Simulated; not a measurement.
Reactions of C₂H₇ClO₂Si, SMILES `CO[SiH](Cl)OC`.

Calculated with an electronic-structure code (gas phase, PBE0-D4/def2-TZVP geometries, no zero-point term in ΔE). CCSD(T)/CBS is the MP2 limit (def2-TZVPP, def2-QZVPP) plus CCSD(T) − MP2 in def2-TZVPP, frozen cores. This one scheme is used for every species. Functionals use def2-TZVPP. Elements past krypton have def2 core potentials. For Ge, Sb outer-core shells are correlated without core-valence functions, which leaves a few kJ/mol of doubt a bond. Scalar relativity is left out up to krypton. Each species was taken in one conformer, which may not be the lowest.

| reaction | CCSD(T)/CBS(def2) (kJ/mol) |
| --- | --- |
| `CO[SiH](Cl)OC` + CH₃NH₂ → `CN[SiH](Cl)OC` + CH₃OH | ? |
| `CO[SiH](Cl)OC` + `[CH3][SbH][SH]` → `C[S][SbH][CH3]` + `CO[SiH](O)Cl` | ? |
| `CO[SiH](Cl)OC` + `N[SiH](F)P` → `C[Si](N)(F)P` + `CO[SiH](O)Cl` | -111 |
| `CO[SiH](Cl)OC` + `C[BH][AlH2]` → `CO[SiH2]Cl` + `CO[B](C)[AlH2]` | -29 |
| `CO[SiH](Cl)OC` + `C#N` → `CO[SiH](C#N)OC` + HCl | 69 |
| `CO[SiH](Cl)OC` + `[SH][Ge][SH]` → `C[S][Ge][SH]` + `CO[SiH](O)Cl` | -50 |
| `CO[SiH](Cl)OC` + `FC1NCO1` → `CN1COC1F` + `CO[SiH](O)Cl` | -43 |

Task: Fill in the missing values. (Best estimate.)

Result: The calculation gave: `CO[SiH](Cl)OC` + CH₃NH₂ → `CN[SiH](Cl)OC` + CH₃OH: +39.8 kJ/mol; `CO[SiH](Cl)OC` + `[CH3][SbH][SH]` → `C[S][SbH][CH3]` + `CO[SiH](O)Cl`: -48.4 kJ/mol.

Largest T1 diagnostic: 0.014, for `[SH][Ge][SH]`.

Wall times of runs on species here (2 to 14 atoms): PBE0-D4/def2-TZVPP single point (19 runs), 0.2 to 14 s each on 2 to 4 threads, plus one NVIDIA H100 GPU for 3 of the runs; PBE0-D4/def2-TZVP vibrational analysis (9 runs), 1.5 s to 3.6 min each on 2 threads. They ran on various AMD EPYC, Arm Neoverse and Intel Xeon processors (where recorded). Some hosts and some GPUs were shared with other jobs. The program was a development build.
